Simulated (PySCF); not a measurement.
Isomers of C4H12SSi2, mass 148.020 u with the commonest isotopes. Method used: PBE0/pcSseg-1 in PySCF (dipole) on a GFN2-xTB geometry, gas phase. One conformer each, none proved a minimum here; rigid rotors.

Question: Order these by rotational constant C, largest first.
A. `[CH3:1][S:2][Si:3]1([CH3:4])[CH2:5][SiH2:6][CH2:7]1` with C1–S2–Si3–C4 179°
B. `[CH3:1][CH2:2]/[CH:3]=[CH:4]\[SiH2:5][S:6][SiH3:7]` with C1–C2–C3–C4 -109°, C3–C4–Si5–S6 177°, C4–Si5–S6–Si7 66°
C. `[CH2:1]=[CH:2][CH2:3][CH2:4][SiH2:5][SiH2:6][SH:7]` with C1–C2–C3–C4 116°, C2–C3–C4–Si5 180°, C3–C4–Si5–Si6 177°, C4–Si5–Si6–S7 60°, Si5–Si6–S7–H 180°
D. `[CH2:1]=[C:2]([S:3][CH3:4])[Si@H:5]([CH3:6])[SiH3:7]` with C1–C2–S3–C4 3°, C1–C2–Si5–C6 14°
E. `[CH3:1][C:2](=[S:3])[SiH2:4][CH2:5][CH2:6][SiH3:7]` with C1–C2–Si4–C5 -80°, C2–Si4–C5–C6 -59°, Si4–C5–C6–Si7 180°
F. `[SiH3:1][C:2]1([SiH3:3])[CH2:4][CH2:5][S:6][CH2:7]1` with Si1–C2–C4–C5 68°, C2–C4–C5–S6 33°, C4–C5–S6–C7 -7°, C5–S6–C7–C2 -22°

Answer: F (969.9 MHz), A (882.0 MHz), D (692.5 MHz), E (590.8 MHz), B (513.9 MHz), C (450.2 MHz).

Question: Order these by radius of gyration √(Σ m r²/M), largest first.
A. `[CH3:1][C:2](=[S:3])[SiH2:4][CH2:5][CH2:6][SiH3:7]` with C1–C2–Si4–C5 -80°, C2–Si4–C5–C6 -59°, Si4–C5–C6–Si7 180°
B. `[CH2:1]=[CH:2][CH2:3][CH2:4][SiH2:5][SiH2:6][SH:7]` with C1–C2–C3–C4 116°, C2–C3–C4–Si5 180°, C3–C4–Si5–Si6 177°, C4–Si5–Si6–S7 60°, Si5–Si6–S7–H 180°
C. `[SiH3:1][C:2]1([SiH3:3])[CH2:4][CH2:5][S:6][CH2:7]1` with Si1–C2–C4–C5 68°, C2–C4–C5–S6 33°, C4–C5–S6–C7 -7°, C5–S6–C7–C2 -22°
D. `[CH3:1][CH2:2]/[CH:3]=[CH:4]\[SiH2:5][S:6][SiH3:7]` with C1–C2–C3–C4 -109°, C3–C4–Si5–S6 177°, C4–Si5–S6–Si7 66°
E. `[CH3:1][S:2][Si:3]1([CH3:4])[CH2:5][SiH2:6][CH2:7]1` with C1–S2–Si3–C4 179°
F. `[CH2:1]=[C:2]([S:3][CH3:4])[Si@H:5]([CH3:6])[SiH3:7]` with C1–C2–S3–C4 3°, C1–C2–Si5–C6 14°

Answer: B (2.800 Å), D (2.620 Å), A (2.514 Å), F (2.293 Å), E (2.071 Å), C (2.026 Å).

Question: Order these by rotational constant A, smallest first.
A. `[SiH3:1][C:2]1([SiH3:3])[CH2:4][CH2:5][S:6][CH2:7]1` with Si1–C2–C4–C5 68°, C2–C4–C5–S6 33°, C4–C5–S6–C7 -7°, C5–S6–C7–C2 -22°
B. `[CH3:1][CH2:2]/[CH:3]=[CH:4]\[SiH2:5][S:6][SiH3:7]` with C1–C2–C3–C4 -109°, C3–C4–Si5–S6 177°, C4–Si5–S6–Si7 66°
C. `[CH2:1]=[CH:2][CH2:3][CH2:4][SiH2:5][SiH2:6][SH:7]` with C1–C2–C3–C4 116°, C2–C3–C4–Si5 180°, C3–C4–Si5–Si6 177°, C4–Si5–Si6–S7 60°, Si5–Si6–S7–H 180°
D. `[CH3:1][C:2](=[S:3])[SiH2:4][CH2:5][CH2:6][SiH3:7]` with C1–C2–Si4–C5 -80°, C2–Si4–C5–C6 -59°, Si4–C5–C6–Si7 180°
E. `[CH3:1][S:2][Si:3]1([CH3:4])[CH2:5][SiH2:6][CH2:7]1` with C1–S2–Si3–C4 179°
F. `[CH2:1]=[C:2]([S:3][CH3:4])[Si@H:5]([CH3:6])[SiH3:7]` with C1–C2–S3–C4 3°, C1–C2–Si5–C6 14°

Answer: E (1843 MHz), F (2006 MHz), A (2096 MHz), D (2160 MHz), C (2844 MHz), B (3662 MHz).

| SMILES | point group | Ia (u·Å²) | Ib (u·Å²) | Ic (u·Å²) | κ | μa (D) | μb (D) | μc (D) |
| --- | --- | --- | --- | --- | --- | --- | --- | --- |
| CC/C=C\[SiH2]S[SiH3] | C1 | 137.99 | 911.42 | 983.46 | -0.97 | 2.02 | 1.64 | 0.64 |
| C=C(SC)[Si@H](C)[SiH3] | C1 | 251.95 | 574.84 | 729.78 | -0.72 | 0.80 | 1.17 | 0.91 |
| CS[Si]1(C)C[SiH2]C1 | Cs | 274.23 | 422.31 | 573.01 | -0.34 | 1.31 | 0.00 | 0.03 |
| CC(=S)[SiH2]CC[SiH3] | C1 | 233.99 | 781.44 | 855.42 | -0.93 | 0.63 | 1.77 | 1.20 |
| C=CCC[SiH2][SiH2]S | C1 | 177.69 | 1020.08 | 1122.61 | -0.96 | 0.36 | 0.93 | 0.83 |
| [SiH3]C1([SiH3])CCSC1 | C1 | 241.10 | 452.71 | 521.07 | -0.74 | 1.12 | 0.35 | 1.04 |

Time and hardware: 6 timed runs behind this (PBE0/pcSseg-1 NMR shielding; inputs of 19 atoms) needed 37 s to 2 min of wall time each (median 76 s), on one thread of various Arm Neoverse and Intel Xeon processors. The hosts were shared with other jobs.
